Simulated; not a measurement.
PBE against B3LYP (VWN5) for H9Si4 (SMILES [SiH2][SiH]([SiH3])[SiH3]), multiplicity 2. Each level is taken at its own relaxed geometries (where no basis is named, def2-TZVP; DFT functionals carry a dispersion term only where D3 is named).

The structure compared is the lowest at B3LYP (VWN5) among those that both levels reach and that pass the checks made (modes over 15 cm⁻¹, clear bonding, no singlet with degenerate open orbitals and, where defined, T1 under 0.022 for singlets or 0.03 for open shells and <S²> within 0.1 of the pure value). Its geometry at B3LYP (VWN5):

```xyz
13

Si     0.0231     2.4333     0.1734
Si     0.0562     0.2423    -0.6407
Si    -1.8364    -0.9744     0.0728
Si     2.0487    -0.8356     0.0006
H     -1.1525     3.2304    -0.2687
H      0.1376     2.5154     1.6538
H      0.0223     0.3196    -2.1278
H     -1.8310    -2.3473    -0.4945
H     -3.0797    -0.2884    -0.3569
H     -1.8363    -1.0751     1.5530
H      2.0730    -2.2262    -0.5176
H      3.2300    -0.1104    -0.5281
H      2.1451    -0.8835     1.4807
```
Charge 0, spin multiplicity 2.

```
quantity                                 PBE  B3LYP (VWN5)  PBE − B3LYP (VWN5)
-------------------------------------  -----  ------------  ------------------
mean Si–H bond (Å)                     1.498         1.485              +0.013
mean Si–Si bond (Å)                    2.346         2.351              -0.005
highest mode (cm⁻¹)                     2169          2224                 -55
harmonic zero-point energy (kcal/mol)  44.99         46.58               -1.60
```

The ab initio and DFT runs are unrestricted. Only some starts were tried; other isomers or loose complexes may lie lower. Modes are matched by rank, not by symmetry. 

B3LYP (VWN5) is itself an approximate functional, so these are differences between two approximations. Differences are taken before rounding.
Like structures have the same bonds, angles within 12° and torsions within 30°; open shells and d-metal species must also agree within 0.045 Å and 12 % in the top mode, and such a diatomic may not be both longer by over 0.015 Å and stiffer by over 3 % at one level, to screen out the grossest mismatches of electronic state.
Bonds are judged by distance (1.2 times the sum of covalent radii, 1.32 for bridging hydrogen, 1.5 where pieces are held stiffly; atoms across a flat four-ring of two O, N, S or halogen bridges, and doubly bridged s-block atoms, are not joined).
